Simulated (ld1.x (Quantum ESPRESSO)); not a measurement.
**Ir (Z = 77): what ld1.x (Quantum ESPRESSO) 7.5 does with a changed input**

Command:

```bash
ld1.x < Ir.in > Ir.out
```

Input:

```
&input
   title='Ir', zed=77., rel=1, dft='BLYP', iswitch=3,
   config='[Xe] 4f14 5d7 6s2 6p0',
   nld=3, rlderiv=2.60, eminld=-3.0, emaxld=5.0, deld=0.02
 /
 &inputp
   pseudotype=5, tm=.false., rho0=0.001, lloc=-1, rcloc=1.75,
   nlcc=.true., rcore=1.55,
   file_pseudopw='Ir.UPF', file_wfcaegen='ae.wfc', file_wfcncgen='nc.wfc', file_beta='beta', file_chi='chi'
 /
3
6S  1  0   2.00   0.00  2.30  2.30  0.0
6P  2  1   0.00   0.00  2.40  2.40  0.0
5D  3  2   7.00   0.00  2.30  2.30  0.0
 &test
   configts(1)='5d7 6s2 6p0'
 /
```

This is an input that runs to its end, with one change: pseudotype changed from 2 to 5. The unchanged file is no sound one. Note: ghost states, extra bound levels that the all-electron valence spectrum of the same l lacks: s at -80.6 eV, p at -10.4 eV. A true bound ghost makes a file unfit for plane-wave use.

Q: How does the run end?

A: The program refuses the input: "ld1_readin: specify correct pseudotype".

```
Program LD1 v.7.5

 %%%%%%%%%%%%%%%%%%%%%%%%%%%%%%%%%%%%%%%%%%%%%%%%%%%%%%%%%%%%%%%%%%%%%%%%%%%%%%
     Error in routine ld1_readin (1):
     specify correct pseudotype
 %%%%%%%%%%%%%%%%%%%%%%%%%%%%%%%%%%%%%%%%%%%%%%%%%%%%%%%%%%%%%%%%%%%%%%%%%%%%%%

     stopping ...
```
